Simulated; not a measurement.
Reactions of `C[Se]BCl`.

Computed with an electronic-structure code on PBE0-D4/def2-TZVP structures; ΔE is electronic, products minus reactants. CBS: MP2 limit from def2 TZ/QZ plus the TZ coupled-cluster correction, frozen cores. This one scheme is used for every species. Functionals use def2-TZVPP. def2 core potentials past Kr. For In, Se outer-core shells are correlated without core-valence functions, which leaves a few kJ/mol of doubt a bond. Scalar relativity is left out up to krypton. One conformer a species, not always the lowest.

| reaction | CCSD(T)/CBS(def2) (kJ/mol) |
| --- | --- |
| `C[Se]BCl` + `C#N` → `N#CBCl` + `C[SeH]` | ? |
| `C[Se]BCl` + H₂ → `C[SeH]` + `BCl` | 67 |
| `C[Se]BCl` + `[CH3][AlH2]` → `[CH3][AlH][Se]C` + `BCl` | -43 |
| `C[Se]BCl` + `CCO[SiH3]` → `ClB[SeH]` + `CCO[SiH2]C` | -48 |
| `C[Se]BCl` + `CNBF` → `CNBCl` + `C[Se]BF` | 2 |
| `C[Se]BCl` + `C[BH][AlH2]` → `C[Se][BH][AlH2]` + `CBCl` | ? |
| `C[Se]BCl` + `[OH][InH2]` → `C[Se][InH2]` + `OBCl` | -135 |
| `C[Se]BCl` + ethylmethylamine → `CCN(C)BCl` + `C[SeH]` | -68 |
| `C[Se]BCl` + `[SiH3][SeH]` → `[SiH3][Se]BCl` + `C[SeH]` | ? |
| `C[Se]BCl` + `BS` → `SBBCl` + `C[SeH]` | 98 |

(1) Fill in the missing values. (Best estimate.)

Largest T1 diagnostic: 0.017, for `[OH][InH2]`.

## Answers

(1) Computed: `C[Se]BCl` + `C#N` → `N#CBCl` + `C[SeH]`: +45.8 kJ/mol; `C[Se]BCl` + `C[BH][AlH2]` → `C[Se][BH][AlH2]` + `CBCl`: -43.5 kJ/mol; `C[Se]BCl` + `[SiH3][SeH]` → `[SiH3][Se]BCl` + `C[SeH]`: +8.5 kJ/mol.

Wall times of runs on species here (2 to 15 atoms): PBE0-D4/def2-TZVPP single point (26 runs), 0.05 to 20 s each on 2 to 4 threads, plus one NVIDIA H100 GPU for 2 of the runs; PBE0-D4/def2-TZVP vibrational analysis (22 runs), 0.15 s to 7.5 min each on 2 to 4 threads. They ran on various AMD EPYC, Arm Neoverse and Intel Xeon processors (where recorded). Some hosts and some GPUs were shared with other jobs. The program was a development build.
